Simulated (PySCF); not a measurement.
C₃H₇NSi₂.
InChI=1S/C3H7NSi2/c4-1-3(6)2-5/h2H,5-6H3/b3-2-

Method used: PBE0-D3(BJ)/def2-SVP geometry optimisation, gas phase (PySCF).

Take the most abundant isotopes and a rigid rotor. 

(1) Give the principal moments of inertia and the rotational constants in MHz.

(2) Classify the top.

(3) What does the inertial defect say?

(4) Give the coordinates in the principal-axis frame, origin at the centre of mass.

(5) Predict some low-J microwave lines.

Results:

(1) Ia = 154.77, Ib = 362.17, Ic = 504.98 u·Å²; 505379 MHz·u·Å²/I gives A = 3265, B = 1395, C = 1001 MHz.

(2) An asymmetric top: κ = (2 × 1395 − 3265 − 1001)/(3265 − 1001) = -0.65.

(3) Not planar: Δ = Ic − Ia − Ib = -11.96 u·Å². For a rigid frame Δ = −2 Σ m c², so Σ m c² = 5.98 u·Å² lies off the ab plane, practically all of it from hydrogen. The atom farthest from that plane is 1.40 Å away.

(4) The sense of each axis is arbitrary; atoms in the order of the calculation.
```tsv
atom	mass (u)	a (Å)	b (Å)	c (Å)
N1	14.003	-2.914	1.154	-0.005
C2	12.000	-1.830	0.739	-0.001
C3	12.000	-0.514	0.177	0.003
Si4	27.977	-0.423	-1.725	0.000
C5	12.000	0.564	0.996	0.010
Si6	27.977	2.367	0.456	-0.004
H7	1.008	0.645	-2.155	0.950
H8	1.008	-0.096	-2.213	-1.372
H9	1.008	-1.743	-2.258	0.433
H10	1.008	0.372	2.079	0.020
H11	1.008	2.871	0.319	1.396
H12	1.008	2.503	-0.853	-0.708
H13	1.008	3.164	1.498	-0.712
```

(5) The dipole components are |μa| = 3.49 D, |μb| = 1.05 D, |μc| = 0.02 D. The squared components, which scale the intensities, stand as 1.00 : 0.09 : 0.00 (a : b : c). Some lines, for components of 0.1 D or more:

```tsv
type	branch	J(Ka,Kc)	MHz	lower level (cm⁻¹)
a	Q	1(1,0) ← 1(1,1)	395	0.142
a	Q	2(1,1) ← 2(1,2)	1184	0.289
b	Q	1(1,0) ← 1(0,1)	2265	0.080
a	R	1(0,1) ← 0(0,0)	2396	0.000
b	Q	2(1,1) ← 2(0,2)	2715	0.238
b	R	2(0,2) ← 1(1,1)	2866	0.142
a	R	2(0,2) ← 1(0,1)	4736	0.080
a	R	2(1,1) ← 1(1,0)	5187	0.155
b	Q	2(2,0) ← 2(1,1)	5666	0.328
b	R	2(2,1) ← 1(1,0)	10797	0.155
```

PBE0-D3(BJ)/def2-SVP frequencies: not computed here. Constants of a rigid frame at the computed geometry: no zero-point averaging, no centrifugal distortion. A rigid rotor knows nothing of internal rotation, which can split or shift real lines. Quadrupole hyperfine structure (14N) is left out.

The PBE0-D3(BJ)/def2-SVP geometry optimisation behind this (13 atoms in its input) took 39 s on one thread of Arm Neoverse V2, with a peak memory of 0.5 GiB. The host was shared, so the time is rough.
